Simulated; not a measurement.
All-electron atom: the magnesium ion Mg2+ in [Ne].

Calculated with a radial shooting solver on a logarithmic mesh with Libxc functionals: non-relativistic Kohn-Sham, SCAN, spin-polarised, spherical densities, point nucleus; meta-GGA in the generalised Kohn-Sham scheme.

Energy parts (hartree):
part                      energy
total                 -199.24932
kinetic                198.92967
electron-nucleus      -470.04785
Hartree                 87.95448
exchange-correlation   -16.08561

Orbitals (lengths in bohr, moments of r in powers of bohr; <r^-3> diverges for s and p1/2; r(90%) holds 90 % of the orbital's charge):
orbital  occ.  eigenvalue (hartree)  r(90%)  <r^-3>     <r>     <r^4>
1s          2             -47.28526   0.234       -  0.1309  0.001388
2s          2              -3.77523    1.10       -  0.6943    0.6326
2p          6              -2.50138    1.16   25.65  0.6813    0.8034

The highest occupied level is 2p at -68.066 eV. For comparison, the ionisation energy in NIST's Atomic Spectra Database is 80.144 eV (measured). In exact Kohn-Sham theory the highest level is minus the ionisation energy, but local and semilocal functionals leave it too shallow, through self-interaction and a potential that decays too fast; potentials with the right tail come closer. The electron density at the nucleus is 1092 e/bohr^3. Summed over all electrons, <r^2> = 4.753 bohr^2, which gives a Langevin (diamagnetic) susceptibility term of -3.76 x 10^-6 cm^3/mol. Virial ratio -V/T = 2.00161.

Run time: the run behind this needed 0.08 s (wall time) on one thread (processor not recorded).
